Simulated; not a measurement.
Reaction: CH2N (SMILES C=[N], doublet) → CH2N (SMILES N=[CH], doublet; cis-HCNH, not the lower-lying trans isomer)
Each species at its own B3LYP-D3(BJ)/def2-TZVP minimum.

Total energies in hartree. Open shells are spin-unrestricted; no spin-orbit coupling. Correlated methods leave the cores frozen. No relativity. The UHF reference of CH2N (C=[N], doublet) is spin-contaminated (<S^2> up to 0.18 over the pure value in the sets run). The UHF reference of CH2N ([CH]=N, doublet) is spin-contaminated (<S^2> up to 0.07 over the pure value in the sets below).

```tsv
species	HF/cc-pVTZ	CCSD(T)/cc-pVTZ	HF/cc-pVQZ	CCSD(T)/cc-pVQZ	CCSDT(Q)/cc-pVTZ
1: CH2N (SMILES C=[N], doublet)	-93.46588	-93.82264	-93.47240	-93.84908	-93.82463
2: CH2N (SMILES [CH]=N, doublet)	-93.43109	-93.80111	-93.43815	-93.82880	-93.80292
```

Q: Work out the isomerisation energy (enthalpy at 298 K, B3LYP-D3(BJ) rigid-rotor harmonic-oscillator terms) in kcal/mol: take Hartree-Fock from cc-pVQZ, extrapolate the CCSD(T) correlation energy as X^-3 (X = 3, 4), and add CCSDT(Q) - CCSD(T) in cc-pVTZ. The further terms named in the bracket sum to -0.00025 hartree. 1 hartree = 627.51 kcal/mol.

A: 
Species 1: correlation (64·(-0.37668) - 27·(-0.35676))/37 = -0.39122; step -0.00199; E1 = -93.47240 + (-0.39122) + (-0.00199) = -93.86561
Species 2: correlation (64·(-0.39065) - 27·(-0.37002))/37 = -0.40570; step -0.00181; E2 = -93.43815 + (-0.40570) + (-0.00181) = -93.84566
-1·E1 +1·E2 -0.00025 = 0.01970 hartree = 12.4 kcal/mol.
